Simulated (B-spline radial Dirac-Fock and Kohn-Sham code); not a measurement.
The computed values come from a radial atomic solver: Dirac-Fock ΔSCF + Breit + QED. Free neutral atoms.

Q: Order these X-ray lines by photon energy, lowest first.
A. Sb Kβ2'
B. Cm Lγ2
C. Cd Kα1
D. Fm Lγ4
E. Np Lγ6
F. Xe Kβ3

A: E (21487.8 eV), B (23022.9 eV), C (23172.0 eV), D (27306.3 eV), A (30383.4 eV), F (33558.0 eV).
